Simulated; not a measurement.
Task: Charge is removed step by step from the 3p3/2 level of neutral barium, starting from [Ne] 3s2 3p(1/2: 2, 3/2: 4) 3d10 4s2 4p6 4d10 5s2 5p6 6s2. Code: a radial shooting solver on a logarithmic mesh with Libxc functionals. Model: Dirac Kohn-Sham, BLYP, spin-unpolarised, spherical densities, finite nucleus; Fermi nuclear charge, rms radius 4.8378 fm. At the starting occupation the eigenvalue is -1024.3 eV. Estimate the energy to remove one whole electron from this level, the eigenvalue at the end, and how far E(n) bends from a straight line.

Result: Delta-SCF 1047.9 eV; final eigenvalue -1071.8 eV; the deviation from the straight line is -5.933 eV at 0.5 electron removed, the largest on the grid computed. Slater's transition state (half an electron removed) gives 1047.8 eV. Integrating minus the eigenvalue over the occupation (Janak's theorem) gives 1047.9 eV. The mean slope of the eigenvalue, de/dn, is 47.4 eV per electron.

Run times: 9 timed runs behind this needed 0.13 to 0.14 s of wall time each (median 0.13 s), on one thread (processor not recorded).
